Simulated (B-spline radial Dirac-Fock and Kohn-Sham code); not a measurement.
## Successive ionisation energies of nobelium: Dirac-Fock against NIST

The computed values come from a radial atomic solver: ΔSCF Dirac-Fock with Breit, self-energy and vacuum polarisation, finite nucleus, configuration average. Each value is the difference of the configuration-average energies of two neighbouring ions in their tabulated ground configurations. No correlation. NIST's values refer to the lowest levels; many for high charge states are themselves semi-empirical or theoretical. Where a p, d or f shell is open in either ion the computed value averages over both j values and all terms, while the table refers to the lowest levels; that difference holds spin-orbit splitting (largest in heavy or highly charged ions), term energies where several electrons share open shells, and correlation, and it can reach 10 % or more.

| ion | configuration | computed (eV) | NIST (eV) | kind | NIST − computed (eV) |
| --- | --- | --- | --- | --- | --- |
| No⁴⁹⁺ | [Kr] 4d10 4f7 | 2657.0 | 2570 ± 120 | theoretical | -87.04 |
| No⁵⁰⁺ | [Kr] 4d10 4f6 | 2742.2 | 2680 ± 140 | theoretical | -62.21 |
| No⁵¹⁺ | [Kr] 4d10 4f5 | 2828.4 | 2760 ± 140 | theoretical | -68.40 |
| No⁵²⁺ | [Kr] 4d10 4f4 | 2915.6 | 2860 ± 150 | theoretical | -55.60 |
| No⁵³⁺ | [Kr] 4d10 4f3 | 3003.8 | 2950 ± 150 | theoretical | -53.82 |
| No⁵⁴⁺ | [Kr] 4d10 4f2 | 3093.0 | 3050 ± 150 | theoretical | -43.04 |
| No⁵⁵⁺ | [Kr] 4d10 4f1 | 3183.3 | 3140 ± 160 | theoretical | -43.27 |
| No⁵⁶⁺ | [Kr] 4d10 | 3664.0 | 3627 ± 5 | theoretical | -37.03 |
| No⁵⁷⁺ | [Kr] 4d9 | 3747.5 | 3705 ± 6 | theoretical | -42.52 |
| No⁵⁸⁺ | [Kr] 4d8 | 3831.6 | 3790 ± 6 | theoretical | -41.64 |
| No⁵⁹⁺ | [Kr] 4d7 | 3916.4 | 3878 ± 7 | theoretical | -38.38 |
| No⁶⁰⁺ | [Kr] 4d6 | 4001.8 | 3962 ± 10 | theoretical | -39.76 |
| No⁶¹⁺ | [Kr] 4d5 | 4087.8 | 4045 ± 12 | theoretical | -42.76 |
| No⁶²⁺ | [Kr] 4d4 | 4174.4 | 4234 ± 15 | theoretical | +59.61 |

**Question.** Where in this range is the largest relative jump, and why?

**Answer.** From No⁵⁵⁺ (3183.3 eV) to No⁵⁶⁺ (3664.0 eV), a factor of 1.15. The configuration goes from [Kr] 4d10 4f1 to [Kr] 4d10, so the next electron comes out of a deeper subshell.
